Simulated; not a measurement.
`COc1ccc(-c2ccc(-c3ccc(-c4ccc(-c5ccc(-c6ccc(C(F)=C(F)F)cc6)o5)o4)o3)o2)cc1`. Total charge 0; singlet. Geometry r2SCAN-D4/def2-SVP.

Cartesian coordinates in Å:
```
C -4.8757 -11.5954 -0.2906
O -4.2860 -10.6656 0.5910
C -3.9016 -9.4655 0.0966
C -4.0447 -9.0747 -1.2457
C -3.6136 -7.8109 -1.6481
C -3.0333 -6.9077 -0.7388
C -2.5898 -5.5986 -1.1721
C -2.5972 -4.9410 -2.3892
C -2.0162 -3.6644 -2.1755
C -1.6846 -3.6127 -0.8350
C -1.0767 -2.6146 -0.0171
C -0.7397 -2.5686 1.3241
C -0.1558 -1.2958 1.5465
C -0.1711 -0.6409 0.3282
C 0.2659 0.6496 -0.0905
C 0.2398 1.3072 -1.3080
C 0.8226 2.5804 -1.0868
C 1.1706 2.6241 0.2512
C 1.7871 3.6180 1.0669
C 2.1481 3.6518 2.4021
C 2.7270 4.9266 2.6205
C 2.6897 5.6023 1.4131
C 3.1153 6.9181 0.9941
C 3.7397 7.7998 1.9008
C 4.1470 9.0656 1.5026
C 3.9480 9.5090 0.1768
C 4.3960 10.8482 -0.1740
F 4.9909 11.5486 0.8139
C 4.2993 11.5027 -1.3493
F 3.7528 11.0055 -2.4410
F 4.7463 12.7228 -1.5371
C 3.3249 8.6275 -0.7340
C 2.9195 7.3619 -0.3317
O 2.1138 4.7958 0.4692
O 0.8321 1.4494 0.8582
O -0.7313 -1.4429 -0.6238
O -2.0318 -4.7824 -0.2282
C -2.8966 -7.3181 0.6065
C -3.3224 -8.5730 1.0165
H -4.1836 -11.8826 -1.1026
H -5.1131 -12.4835 0.3088
H -5.8061 -11.2001 -0.7363
H -4.4891 -9.7446 -1.9836
H -3.7324 -7.5243 -2.6966
H -2.9784 -5.3340 -3.3296
H -1.8535 -2.8715 -2.9025
H -0.9013 -3.3659 2.0463
H 0.2332 -0.8914 2.4786
H -0.1565 0.9044 -2.2376
H 0.9775 3.3794 -1.8089
H 2.0056 2.8474 3.1205
H 3.1252 5.3094 3.5581
H 3.9097 7.4871 2.9344
H 4.6290 9.7308 2.2213
H 3.1550 8.9318 -1.7672
H 2.4392 6.6951 -1.0508
H -2.4482 -6.6336 1.3299
H -3.2205 -8.8959 2.0556
```

Single mean-field runs in def2-SVP are fitted with def2-universal-jkfit.

Task: Estimate the orbital energies around the gap (eV) with PBE-D4/def2-SVP, r2SCAN-D4/def2-SVP, PBE0-D4/def2-SVP.

Result: 
```tsv
orbital	PBE-D4/def2-SVP	r2SCAN-D4/def2-SVP	PBE0-D4/def2-SVP
HOMO−9	-7.03	-7.38	-8.37
HOMO−8	-7.00	-7.35	-8.34
HOMO−7	-6.91	-7.25	-8.22
HOMO−6	-6.49	-6.79	-7.71
HOMO−5	-6.48	-6.77	-7.64
HOMO−4	-6.38	-6.66	-7.49
HOMO−3	-5.89	-6.18	-7.08
HOMO−2	-5.42	-5.68	-6.50
HOMO−1	-4.85	-5.05	-5.75
HOMO	-4.24	-4.39	-5.00
LUMO	-2.48	-2.52	-1.95
LUMO+1	-2.02	-2.03	-1.40
LUMO+2	-1.49	-1.45	-0.76
LUMO+3	-1.23	-1.16	-0.41
LUMO+4	-1.17	-1.10	-0.32
LUMO+5	-0.85	-0.77	-0.01
```

Wall-clock times with 58 atoms in the input: PBE0-D4/def2-SVP single point, 4.5 s; PBE-D4/def2-SVP single point, 5.5 s; r2SCAN-D4/def2-SVP single point, 7 s. They ran on one NVIDIA H100 GPU, with 2 threads of AMD EPYC 7R13. Launch command: `dft run in.yaml --threads 2 --pin off --events-out ev --progress --plain --max-ram 32768MiB --backend cuda --devices 0, --max-vram 18GiB`. This isn't a like-for-like benchmark. The hosts and some GPUs were shared with other jobs. The program was a development build.
